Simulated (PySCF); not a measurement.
# Eu(MeCOO)3 at several levels of theory

Computed with PySCF 2.14.0 (density fitting, no spin-orbit coupling) at the geometry relaxed with r2SCAN:

```xyz
22
Eu(MeCOO)3 (singlet in the valence; each metal's 4f electrons, 6 of them, lie in its core potential, out of spins and levels)
Eu    0.0000    0.0000   -0.0011
O     2.0893   -0.1922    1.0751
O     2.0909    0.1619   -1.0991
C     2.7302   -0.0139   -0.0128
C     4.2287    0.0076    0.0033
H     4.6347   -0.0118   -1.0149
H     4.5580    0.9268    0.5131
H     4.6049   -0.8387    0.5954
O    -0.8782    1.9055    1.0751
O    -1.1857    1.7298   -1.0991
C    -1.3531    2.3714   -0.0128
C    -2.1209    3.6584    0.0033
H    -2.3071    4.0197   -1.0149
H    -3.0817    3.4840    0.5131
H    -1.5761    4.4073    0.5954
O    -1.2111   -1.7133    1.0751
O    -0.9052   -1.8917   -1.0991
C    -1.3771   -2.3575   -0.0128
C    -2.1078   -3.6660    0.0033
H    -2.3276   -4.0078   -1.0149
H    -1.4764   -4.4108    0.5131
H    -3.0288   -3.5686    0.5954
```

```csv
level,basis,state,HOMO (eV),gap (eV),charge on Eu1 (e),population of f-type functions on Eu1 (polarisation alone where 4f lies in the core),dipole about the centre of mass (D),largest force component (eV/Å)
r2SCAN,"Eu lcecp-1-SVP with ECP52, O def2-SVP, C def2-SVP, H def2-SVP",singlet,-6.92,5.70,1.21,0.08,0.27,0.10
wB97X,the same,singlet,-10.73,12.45,1.24,0.08,0.26,0.38
B3LYP,the same,singlet,-7.95,7.25,1.15,0.08,0.25,0.14
BP86,the same,singlet,-6.62,5.11,1.03,0.08,0.27,0.76
```

In the lcecp rows the 4f levels are missing from HOMO and gap, and the state counts the valence alone.

Charges are Mulliken's, which hang on the basis. The relaxation used the grid (50, 194), these runs (75, 302) or, all-electron (x2c bases, spin-free X2C Hamiltonian), (99, 590).

Q: What does TPSS with Eu lcecp-1-SVP with ECP52, O def2-SVP, C def2-SVP, H def2-SVP give here?

A: state singlet, HOMO (eV) -6.63, gap (eV) 5.33, charge on Eu1 (e) 1.12, population of f-type functions on Eu1 (polarisation alone where 4f lies in the core) 0.08, dipole about the centre of mass (D) 0.24, largest force component (eV/Å) 0.60. Time: 41 s on 4 threads of Arm Neoverse V2 (shared host), from an already converged density.

In the first row's basis the gap widens with exact exchange: 5.1 to 5.7 eV for BP86, TPSS, r2SCAN (none); 7.3 eV for B3LYP (a fixed share); 12.5 eV for wB97X (rising or full at long range).

No frequency check is given that shows the relaxed geometry to be a minimum. An lcecp potential fixes the number of 4f electrons, so in runs with it no electron can move into or out of that shell.
